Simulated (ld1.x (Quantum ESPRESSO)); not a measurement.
**Scattering properties, TM potential for nitrogen (N)**

nitrogen, norm-conserving Troullier–Martins (Kleinman–Bylander form), made with ld1.x (Quantum ESPRESSO) 7.5 (Wu–Cohen, scalar-relativistic). Core [He], reference 2s2 2p3. Waves: 2s (bound): rc 1.10 bohr; 2p (bound): rc 1.85 bohr. Local part: the p channel. Core correction: Bessel-smoothed model core inside 0.52 bohr.

The phase is arctan(r·u′/u) with u = r·R(r), unwrapped; energies in Ry, scanned from -3 to 5 Ry. A pole is an energy at which the radial function vanishes at the test radius. The pseudo phase is shifted by a multiple of π to meet the all-electron one at the reference energy, and phase errors are pseudo minus all-electron; the curves can meet again beyond the range given. Levels narrower than the energy grid can be missing from the lists of poles.

For each channel, where are the poles, and over which energies does the pseudopotential scatter like the atom?

| channel | radius (bohr) | reference energy (Ry) | poles, all-electron | poles, pseudo | unbroken range about the reference energy with phases within 0.05 rad | phase error 1 Ry above the reference energy (rad) |
| --- | --- | --- | --- | --- | --- | --- |
| s | 2.01 | -1.36 | -0.62 | -0.61 | below 2.1 | +0.005 |
| p | 2.01 | -0.52 | 0.23 | 0.26 | below 1.8 | +0.013 |

Phases in the p channel:

| E (Ry) | all-electron | pseudo |
| --- | --- | --- |
| -3.00 | 1.253 | 1.256 |
| -2.52 | 1.211 | 1.215 |
| -2.04 | 1.145 | 1.151 |
| -1.56 | 1.019 | 1.027 |
| -1.08 | 0.667 | 0.677 |
| -0.60 | -0.634 | -0.633 |
| -0.12 | -1.397 | -1.392 |
| 0.36 | -1.613 | -1.602 |
| 0.84 | -1.727 | -1.708 |
| 1.32 | -1.818 | -1.787 |
| 1.80 | -1.917 | -1.865 |
| 2.28 | -2.053 | -1.958 |
| 2.76 | -2.281 | -2.088 |
| 3.24 | -2.737 | -2.303 |
| 3.72 | -3.472 | -2.699 |
| 4.20 | -4.018 | -3.330 |
| 4.68 | -4.286 | -3.881 |

The run behind this took 0.55 s (wall time) on one thread (processor not recorded).
